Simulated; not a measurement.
`CB(O)[SiH3]` → `CBO` + `[SiH2]`  (silylene loss)

Computed with an electronic-structure code on PBE0-D4/def2-TZVP structures; ΔE is electronic, products minus reactants. CCSD(T)/CBS is the MP2 limit (def2-TZVPP, def2-QZVPP) plus CCSD(T) − MP2 in def2-TZVPP, frozen cores. This one scheme is used for every species. DFT in def2-TZVPP. B3LYP here is the variant with VWN-RPA as its local correlation; programs differ in this. One conformer a species, not always the lowest.

Task: Is it downhill or uphill in electronic energy at CCSD(T)/CBS, and by how much? (Best estimate.)

Result: The calculation gave: Uphill: ΔE = +2.20 eV.

Task: What do these levels give: LDA (SPW92), revPBE-D4, BLYP-D4, PBE0-D4, r2SCAN0-D4, ωB97M-V, B3LYP, LC-ωPBE, MP2/def2-SVP, HF/def2-TZVPP, SCS-MP2/def2-QZVPP, HF/CBS(def2)? (An estimate is asked.)

Result: the program gave: LDA (SPW92) 2.62, revPBE-D4 2.29, BLYP-D4 2.10, PBE0-D4 2.39, r2SCAN0-D4 2.43, ωB97M-V 2.13, B3LYP 2.04, LC-ωPBE 2.41, MP2/def2-SVP 2.21, HF/def2-TZVPP 1.90, SCS-MP2/def2-QZVPP 2.19, HF/CBS(def2) 1.90 eV.

Task: What do rigid-rotor, harmonic-oscillator terms from PBE0-D4/def2-TZVP frequencies (298.15 K, 1 bar) make of the CCSD(T)/CBS value? (Best estimate.)

Result: Computed: ΔZPE = -0.12 eV, ΔH = +2.11 eV, ΔS = 141 J/(mol·K), ΔG = +1.68 eV.

Largest T1 diagnostic among the species: 0.014.

Leaving LDA and LC-ωPBE aside and taking each functional with its dispersion term where it has one, the values, not all of them listed here, spread over 0.35 eV, from BLYP-D4 to r2SCAN-D4. LDA lies +0.35 eV from PBE without D4. At CCSD(T), def2-SVP lies −0.14 eV from the extrapolated value and def2-TZVPP −0.06 eV.

Wall-clock times of runs on species here (3 to 11 atoms): BLYP-D4/def2-TZVPP single point (3 runs), 0.25 to 3.1 s each; r2SCAN-D4/def2-TZVPP single point (3 runs), 0.55 to 6 s each; LC-wPBE/def2-TZVPP single point, 3.8 s; PBE0-D4/def2-TZVP vibrational analysis (3 runs), 0.9 s to 3.1 min each. They ran on 2 threads of Intel Xeon Platinum 8259CL (where recorded). Some hosts were shared, and the program was a development build.
